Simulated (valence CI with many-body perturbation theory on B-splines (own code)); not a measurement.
**Valence orbitals of Bk⁹⁰⁺**

Level of theory: valence CI with perturbative core correlation (CI+MBPT): five valence electrons over a frozen Dirac-Fock core [He], radial functions for each j: 11 s, 11 p, 10 d, 8 f, 5 g, 2 h, with the one-electron correlation potential Σ1, the two-electron term Σ2, the three-electron term Σ3, Breit, model QED; selected CI, second order for the rest, scaled by the run's own slope (own B-spline code, finite nucleus).

The last digits are not significant, and no measured levels were compared; by estimate large intervals hold to a few tenths of a per cent, small ones and those within an open d or f shell to about a per cent. Among the levels kept, up to 7600 cm⁻¹ of a level comes from second order outside the variational space, and about a tenth of that is noise between levels of different J, which matters for small intervals.

These are the spectroscopic orbitals of the CI (the correlating ones are not listed), shaped by the core and the other valence electrons. h is the expectation value of the core's Dirac-Fock operator, without the valence repulsion; Σ1 is computed up to l = 3 at one energy for each symmetry, that of its lowest orbital but kept below the first core excitation, so for empty shells it is not the orbital's own correlation shift; Breit and QED include the response of the core.

```
Orbital  h (hartree)  Σ1 (cm⁻¹)  Breit (cm⁻¹)  QED (cm⁻¹)  ⟨r⟩ (bohr)
  2s1/2        -1380      -1966        332197      462257     0.05079
  3s1/2      -586.65       -521         88841      130320      0.1226
  4s1/2      -319.65       -206         34115       52371      0.2277
  5s1/2      -200.16       -102         16753       25948      0.3657
  6s1/2      -136.84      -57.3          9423       14665      0.5366
  7s1/2      -99.372      -35.4          5815        9075      0.7404
  2p1/2      -1368.5      -6945        682369       70537     0.04064
  3p1/2      -583.51      -1672        172378       15070      0.1131
  4p1/2       -318.4       -648         64530        5770      0.2187
  5p1/2      -199.54       -316         31466        2811      0.3573
  6p1/2      -136.49       -178         17640        1576      0.5288
  7p1/2      -99.155       -109         10866         971      0.7332
  2p3/2      -1166.3      -2493        158865       81645     0.05090
  3p3/2      -523.26       -621         46634       21712      0.1280
  4p3/2      -293.35       -246         26987        8783      0.2387
  5p3/2       -186.9       -122         13619        4397      0.3824
  6p3/2      -129.27      -69.3          7800        2508      0.5591
  7p3/2      -94.648      -43.1          4878        1565      0.7684
  3d3/2      -522.26       -261          5364         735      0.1074
  4d3/2      -292.93       -118          2994         751      0.2185
  5d3/2      -186.69      -61.6          1371         472      0.3627
  6d3/2      -129.14      -36.0           830         298      0.5399
  7d3/2       -94.57      -22.8           536         196      0.7497
  3d5/2      -507.69       -189          1598        6345      0.1120
  4d5/2      -286.72      -83.7           902        3051      0.2242
  5d5/2       -183.5      -43.7           423        1638      0.3695
  6d5/2       -127.3      -25.5           258         969      0.5480
  7d5/2      -93.413      -16.1           167         618      0.7591
  4f5/2      -286.59      -17.9          29.0        -671      0.1922
  5f5/2      -183.44      -10.4          24.2        -314      0.3378
  6f5/2      -127.27       -6.4          13.4        -172      0.5164
  7f5/2      -93.392       -4.2           9.5        -104      0.7279
  4f7/2      -283.68      -15.8           9.0         670      0.1952
  5f7/2      -181.94       -9.0           7.5         373      0.3412
  6f7/2       -126.4       -5.5           3.9         225      0.5204
  7f7/2      -92.845       -3.6           2.8         145      0.7324
  5g7/2      -181.93                      0.1        -227      0.2975
  6g7/2      -126.39                      0.1        -131      0.4767
  7g7/2      -92.838                      0.1       -82.4      0.6889
  5g9/2      -181.05                      0.0         182      0.2998
  6g9/2      -125.88                      0.0         107      0.4792
  7g9/2      -92.516                      0.0        67.7      0.6917
  6h9/2      -125.88                                           0.4243
 6h11/2      -125.54                                           0.4261
```

Among the shells of the start configuration 2s2 2p3, Σ1 is largest in size for 2p1/2, where it is 0.0023 % of h.

Lowest root of each symmetry, sizes in configuration state functions:

```csv
J,Parity,Roots,Reference,Variational,Second order,Change by selected CI (cm⁻¹),Change by second order (cm⁻¹)
1/2,even,36,102,31992,444884,-61039,-1759
3/2,even,36,157,31992,772250,-59810,-3287
5/2,even,36,157,31998,1111590,-50704,-3770
7/2,even,20,110,31985,1161324,-39578,-5250
9/2,even,9,67,32000,839625,-39672,-2477
11/2,even,1,27,28986,121959,-36907,-23
1/2,odd,36,101,31999,442858,-50337,-1827
3/2,odd,36,159,31999,883768,-59024,-1881
5/2,odd,36,151,32000,1187071,-44803,-4041
7/2,odd,27,113,31999,1162093,-37157,-6442
9/2,odd,11,65,31981,841434,-35664,-2491
11/2,odd,4,33,31996,404721,-55047,-415
```

Timing: the calculation behind this needed 4.1 min on one thread of Arm Neoverse N1. The host was shared with other jobs, which can slow a run.
